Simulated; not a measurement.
Relaxation of [H9Si4]+ (multiplicity 3). Method: PBE0/def2-TZVP, unrestricted as run.

Input:
```yaml
crystal:
  periodic: [false, false, false]
  atoms:
    - { symbol: Si, position_ang: [2.5001, 1.5351, -0.1815] }
    - { symbol: Si, position_ang: [1.2137, -0.4624, -0.1797] }
    - { symbol: Si, position_ang: [-0.8095, -1.3881, 0.6789] }
    - { symbol: Si, position_ang: [-2.6506, -0.1851, -0.0442] }
    - { symbol: H, position_ang: [3.8548, 1.3323, -0.7411] }
    - { symbol: H, position_ang: [2.5117, 2.0591, 1.1589] }
    - { symbol: H, position_ang: [1.7302, 2.4654, -1.064] }
    - { symbol: H, position_ang: [1.9047, -1.4067, -1.0895] }
    - { symbol: H, position_ang: [-0.7054, -2.8136, 0.2506] }
    - { symbol: H, position_ang: [-0.4951, -1.3584, 2.0592] }
    - { symbol: H, position_ang: [-3.8072, -0.4131, 0.7603] }
    - { symbol: H, position_ang: [-2.2676, 1.2299, -0.1072] }
    - { symbol: H, position_ang: [-2.9798, -0.5944, -1.5008] }
basis:
  gaussian: { orbitals: def2-TZVP }
hamiltonian:
  xc: pbe0
total_charge: 1
magnetization:
  spin_polarized: true
  initial_magnetization: 2
relax:
  f_tol: 0.004
  max_steps: 150
  escape_saddle: false
```

Output:

```
[...]
reference -31634.55605383 eV, -1162.5484923061 hartree; 33, 31 occupied and 169, 171 virtual orbitals, 1468 factors
relax step  46: F+E_penalty+E_count = -31634.55600672 eV  Δ(F+E_penalty+E_count) = -4.542e-5 eV  max|allowed force component| = 1.711e-2 eV/Å  Δτ_max = 0.0228 Å  (33 SCF iters, accepted)
these checks for a lower state are left out or cut short: starts, cluster_reference, orbital_swaps, neighbouring_geometries, increment
integrals: 0.15 GiB planned
1468 factors; their error is unknown
mean field: 1.80 GiB planned
mean field evaluation 352: about -31634.5561 eV, gradient 1.2e-5 eV
mean field -31634.55605564 eV, -1162.5484923727 hartree, gradient 1.2e-5 eV, S^2 2.009552; 0 other end points of the search recorded, 0 dependent functions left out
the calculation of the forces begins
reference -31634.55610279 eV, -1162.5484941054 hartree; 33, 31 occupied and 169, 171 virtual orbitals, 1468 factors
relax step  47: F+E_penalty+E_count = -31634.55605564 eV  Δ(F+E_penalty+E_count) = -4.892e-5 eV  max|allowed force component| = 1.885e-2 eV/Å  Δτ_max = 0.0248 Å  (33 SCF iters, accepted)
these checks for a lower state are left out or cut short: starts, cluster_reference, orbital_swaps, neighbouring_geometries, increment
integrals: 0.15 GiB planned
1468 factors; their error is unknown
mean field: 1.80 GiB planned
mean field -31634.55609571 eV, -1162.5484938452 hartree, gradient 2.2e-5 eV, S^2 2.009550; 0 other end points of the search recorded, 0 dependent functions left out
the calculation of the forces begins
reference -31634.55614288 eV, -1162.5484955786 hartree; 33, 31 occupied and 169, 171 virtual orbitals, 1468 factors
relax step  48: F+E_penalty+E_count = -31634.55609571 eV  Δ(F+E_penalty+E_count) = -4.007e-5 eV  max|allowed force component| = 1.686e-2 eV/Å  Δτ_max = 0.0154 Å  (27 SCF iters, accepted)
these checks for a lower state are left out or cut short: starts, cluster_reference, orbital_swaps, neighbouring_geometries, increment
integrals: 0.15 GiB planned
1468 factors; their error is unknown
mean field: 1.80 GiB planned
mean field -31634.55611028 eV, -1162.5484943803 hartree, gradient 1.4e-5 eV, S^2 2.009559; 0 other end points of the search recorded, 0 dependent functions left out
the calculation of the forces begins
reference -31634.55615747 eV, -1162.5484961148 hartree; 33, 31 occupied and 169, 171 virtual orbitals, 1468 factors
relax step  49: F+E_penalty+E_count = -31634.55611028 eV  Δ(F+E_penalty+E_count) = -1.456e-5 eV  max|allowed force component| = 1.498e-2 eV/Å  Δτ_max = 0.0225 Å  (33 SCF iters, accepted)
these checks for a lower state are left out or cut short: starts, cluster_reference, orbital_swaps, neighbouring_geometries, increment
integrals: 0.15 GiB planned
1468 factors; their error is unknown
mean field: 1.80 GiB planned
mean field -31634.55615094 eV, -1162.5484958746 hartree, gradient 2.5e-5 eV, S^2 2.009548; 0 other end points of the search recorded, 0 dependent functions left out
the calculation of the forces begins
reference -31634.55619813 eV, -1162.5484976088 hartree; 33, 31 occupied and 169, 171 virtual orbitals, 1468 factors
relax step  50: F+E_penalty+E_count = -31634.55615094 eV  Δ(F+E_penalty+E_count) = -4.066e-5 eV  max|allowed force component| = 1.045e-2 eV/Å  Δτ_max = 0.0051 Å  (27 SCF iters, accepted)
these checks for a lower state are left out or cut short: starts, cluster_reference, orbital_swaps, neighbouring_geometries, increment
integrals: 0.15 GiB planned
1468 factors; their error is unknown
mean field: 1.80 GiB planned
mean field -31634.55616165 eV, -1162.5484962682 hartree, gradient 1.6e-5 eV, S^2 2.009551; 0 other end points of the search recorded, 0 dependent functions left out
the calculation of the forces begins
reference -31634.55620884 eV, -1162.5484980024 hartree; 33, 31 occupied and 169, 171 virtual orbitals, 1468 factors
relax step  51: F+E_penalty+E_count = -31634.55616165 eV  Δ(F+E_penalty+E_count) = -1.071e-5 eV  max|allowed force component| = 4.532e-3 eV/Å  Δτ_max = 0.0043 Å  (27 SCF iters, accepted)
these checks for a lower state are left out or cut short: starts, cluster_reference, orbital_swaps, neighbouring_geometries, increment
integrals: 0.15 GiB planned
1468 factors; their error is unknown
mean field: 1.80 GiB planned
mean field -31634.55617754 eV, -1162.5484968521 hartree, gradient 8.7e-5 eV, S^2 2.009551; 0 other end points of the search recorded, 0 dependent functions left out
the calculation of the forces begins
reference -31634.55622473 eV, -1162.5484985864 hartree; 33, 31 occupied and 169, 171 virtual orbitals, 1468 factors
relax step  52: F+E_penalty+E_count = -31634.55617754 eV  Δ(F+E_penalty+E_count) = -1.589e-5 eV  max|allowed force component| = 2.184e-3 eV/Å  Δτ_max = 0.0032 Å  (24 SCF iters, accepted)
these checks for a lower state are left out or cut short: starts, cluster_reference, orbital_swaps, neighbouring_geometries, increment
integrals: 0.15 GiB planned
1468 factors; their error is unknown
mean field: 1.80 GiB planned
mean field evaluation 384: about -31634.5562 eV, gradient 3.3e-4 eV
mean field -31634.55618576 eV, -1162.5484971544 hartree, gradient 2.5e-5 eV, S^2 2.009552; 0 other end points of the search recorded, 0 dependent functions left out
the calculation of the forces begins
reference -31634.55623296 eV, -1162.5484988890 hartree; 33, 31 occupied and 169, 171 virtual orbitals, 1468 factors
relax step  53: F+E_penalty+E_count = -31634.55618576 eV  Δ(F+E_penalty+E_count) = -8.225e-6 eV  max|allowed force component| = 2.436e-3 eV/Å  Δτ_max = 0.0082 Å  (26 SCF iters, accepted)
these checks for a lower state are left out or cut short: starts, cluster_reference, orbital_swaps, neighbouring_geometries, increment
integrals: 0.15 GiB planned
1468 factors; their error is unknown
mean field: 1.80 GiB planned
mean field -31634.55619195 eV, -1162.5484973817 hartree, gradient 1.7e-5 eV, S^2 2.009553; 0 other end points of the search recorded, 0 dependent functions left out
the calculation of the forces begins
reference -31634.55623916 eV, -1162.5484991168 hartree; 33, 31 occupied and 169, 171 virtual orbitals, 1468 factors
relax step  54: F+E_penalty+E_count = -31634.55619195 eV  Δ(F+E_penalty+E_count) = -6.186e-6 eV  max|allowed force component| = 2.342e-3 eV/Å  Δτ_max = 0.0116 Å  (27 SCF iters, accepted)
these checks for a lower state are left out or cut short: starts, cluster_reference, orbital_swaps, neighbouring_geometries, increment
integrals: 0.15 GiB planned
1468 factors; their error is unknown
mean field: 1.80 GiB planned
mean field -31634.55619687 eV, -1162.5484975627 hartree, gradient 1.4e-5 eV, S^2 2.009554; 0 other end points of the search recorded, 0 dependent functions left out
the calculation of the forces begins
reference -31634.55624410 eV, -1162.5484992982 hartree; 33, 31 occupied and 169, 171 virtual orbitals, 1468 factors
relax step  55: F+E_penalty+E_count = -31634.55619687 eV  Δ(F+E_penalty+E_count) = -4.925e-6 eV  max|allowed force component| = 1.893e-3 eV/Å  Δτ_max = 0.0107 Å  (27 SCF iters, accepted)
integrals: 0.15 GiB planned
1468 factors; their error is unknown
mean field: 1.80 GiB planned
mean field evaluation 416: about -31634.5562 eV, gradient 2.0e-4 eV
mean field -31634.55619687 eV, -1162.5484975627 hartree, gradient 1.4e-5 eV, S^2 2.009554; 1 other end points of the search recorded, 0 dependent functions left out
the calculation of the forces begins
reference -31634.55624410 eV, -1162.5484992982 hartree; 33, 31 occupied and 169, 171 virtual orbitals, 1468 factors
Total energy: -31634.55624410 eV, -1162.5484992982 hartree
Atom 0 at     2.617979     0.810002     0.335185 Å, force    -0.001430    -0.000229     0.000715 eV/Å
Atom 1 at     0.821442    -0.124586    -0.988376 Å, force    -0.001552     0.001026     0.001893 eV/Å
Atom 2 at    -0.653052    -0.312817     0.889425 Å, force     0.000833     0.000694     0.001410 eV/Å
Atom 3 at    -2.468038    -0.809494    -0.614800 Å, force    -0.001633    -0.000659    -0.001286 eV/Å
Atom 4 at     3.686410     0.850782    -0.694795 Å, force     0.001592    -0.000031    -0.001220 eV/Å
Atom 5 at     2.870931    -0.151293     1.427610 Å, force     0.000195    -0.000413     0.000635 eV/Å
Atom 6 at     2.170466     2.142688     0.796000 Å, force     0.000202    -0.000135    -0.000286 eV/Å
Atom 7 at     0.272352     0.750604    -2.058730 Å, force    -0.000310     0.000787    -0.000845 eV/Å
Atom 8 at    -0.185476    -1.433660     1.734415 Å, force     0.000460    -0.000083     0.000200 eV/Å
Atom 9 at    -0.815215     0.954542     1.640837 Å, force     0.000391    -0.000924    -0.000848 eV/Å
Atom 10 at    -3.490570    -1.273938     0.359369 Å, force     0.001245     0.000954    -0.000755 eV/Å
Atom 11 at    -2.806695     0.465023    -1.281488 Å, force     0.000213    -0.000979    -0.000051 eV/Å
Atom 12 at    -2.020534    -1.867851    -1.544752 Å, force    -0.000206    -0.000008     0.000438 eV/Å
Dipole moment:     0.029261     0.019971     0.005290 e Å
```

Vibrations at the relaxed geometry, end of the output:

```
Atom 5 at     2.870931    -0.151293     1.427610 Å, force     0.000202    -0.000421     0.000669 eV/Å
Atom 6 at     2.170466     2.142688     0.796000 Å, force     0.000186    -0.000186    -0.000301 eV/Å
Atom 7 at     0.272352     0.750604    -2.058730 Å, force    -0.000388     0.000786    -0.000761 eV/Å
Atom 8 at    -0.185475    -1.433660     1.734415 Å, force     0.000428    -0.000121     0.000201 eV/Å
Atom 9 at    -0.815215     0.954542     1.640837 Å, force     0.000354    -0.000928    -0.000833 eV/Å
Atom 10 at    -3.490570    -1.273938     0.359369 Å, force     0.001249     0.000963    -0.000759 eV/Å
Atom 11 at    -2.806695     0.465023    -1.281488 Å, force     0.000236    -0.000961    -0.000075 eV/Å
Atom 12 at    -2.020534    -1.867851    -1.544752 Å, force    -0.000183    -0.000009     0.000460 eV/Å
Dipole moment:     0.029260     0.019970     0.005292 e Å
Vibrations: 21.23 44.30 62.98 76.99 101.04 309.77 338.26 345.51 357.80 362.96 377.01 435.36 507.73 562.10 578.61 590.15 599.14 783.50 821.74 901.11 901.54 910.46 919.16 924.34 2213.77 2221.22 2223.94 2243.94 2268.44 2271.96 2277.03 2291.25 2292.11 cm⁻¹, zero-point energy 1.992205 eV
```

Outcome: the intended bonds are there; minimum. On the way the run lingered on a plateau 4.36 kcal/mol above its end. At this level the state lies 47.7 kcal/mol above the end found at multiplicity 1. <S²> = 2.01. Bonds are judged by distance (1.2 times the sum of covalent radii, 1.32 for bridging hydrogen, 1.5 where pieces are held stiffly; atoms across a flat four-ring of two O, N, S or halogen bridges, and doubly bridged s-block atoms, are not joined).
